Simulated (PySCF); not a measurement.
Orbital gap (eV) of eight silicon and germanium compounds: PBE beside B3LYP, computed with PySCF for isolated molecules in the bases named; differences from unrounded values. The eight are the first of their class met in an unordered collection, after screening for sound electronic states; none was chosen by its value. Each molecule has one DFT geometry for both levels.

| molecule | basis | B3LYP |
|---|---|---|
| C4H9NSi, SMILES CN=C1C[SiH2]C1 | def2-TZVP | 6.25 |
| C2H8GeO, SMILES [CH3][GeH]([CH3])[OH] | def2-TZVP | 7.99 |
| GeH7NSSi, SMILES N[SiH2][S][GeH3] | def2-TZVP | 6.42 |
| FH6NOSi2, SMILES [SiH2](F)O[SiH2]N | def2-TZVP | 7.91 |
| CH7ClO2Si2, SMILES OC[SiH2]O[SiH2]Cl | def2-TZVP | 7.04 |
| C3H4O2Si, SMILES O=C1CC(=O)[SiH2]1 | def2-TZVP | 3.79 |
| C3H6FNSi, SMILES C1CN(C=1F)[SiH3] | def2-TZVP | 6.12 |
| CH₄F₂SeSi, SMILES C[Si](F)(F)[SeH] | def2-TZVP | 6.79 |

Q: Estimate the PBE values and say how PBE differs from B3LYP over the set. (Estimate from the structure and the level; the computed values follow.)

A: 
```
molecule                                PBE  difference
-------------------------------------  ----  ----------
C4H9NSi, SMILES CN=C1C[SiH2]C1         4.29       -1.96
C2H8GeO, SMILES [CH3][GeH]([CH3])[OH]  6.22       -1.77
GeH7NSSi, SMILES N[SiH2][S][GeH3]      4.82       -1.59
FH6NOSi2, SMILES [SiH2](F)O[SiH2]N     6.18       -1.74
CH7ClO2Si2, SMILES OC[SiH2]O[SiH2]Cl   5.07       -1.97
C3H4O2Si, SMILES O=C1CC(=O)[SiH2]1     1.88       -1.92
C3H6FNSi, SMILES C1CN(C=1F)[SiH3]      4.54       -1.58
CH₄F₂SeSi, SMILES C[Si](F)(F)[SeH]     5.23       -1.55
```
PBE lies below B3LYP in 8 and above it in 0 of the eight; the mean signed difference is -1.76 and the largest -1.97 eV.
